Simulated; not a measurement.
Family: Si29H36 with surface Si-H replaced by Si-OH. Gas-phase values, no solvent. Each species was relaxed from one start; no search for lower structures was made at this level.

Computed with PBE-D3(BJ)/def2-SVP run with an electronic-structure code. All candidates: neutral, multiplicity 1.

```
Item                                      Result
--------------------------------------  --------
LUMO                                    -2.47 eV
HOMO–LUMO gap                            3.55 eV
vertical ionisation energy (Delta-SCF)   7.45 eV
```

Problem. Identify which member has these values.
A. Si29H36 nanodot
B. Si29H30(OH)6 nanodot, groups spread as far apart as possible
C. Si29H27(OH)9 nanodot, groups spread as far apart as possible
D. Si29H35(OH)1 nanodot, groups spread as far apart as possible

Solution. D, Si29H35(OH)1 nanodot, groups spread as far apart as possible. The others give Si29H36 nanodot: -2.43 eV, 3.78 eV, 7.55 eV; Si29H30(OH)6 nanodot, groups spread as far apart as possible: -2.69 eV, 3.01 eV, 7.18 eV; Si29H27(OH)9 nanodot, groups spread as far apart as possible: -2.89 eV, 2.64 eV, 7.00 eV
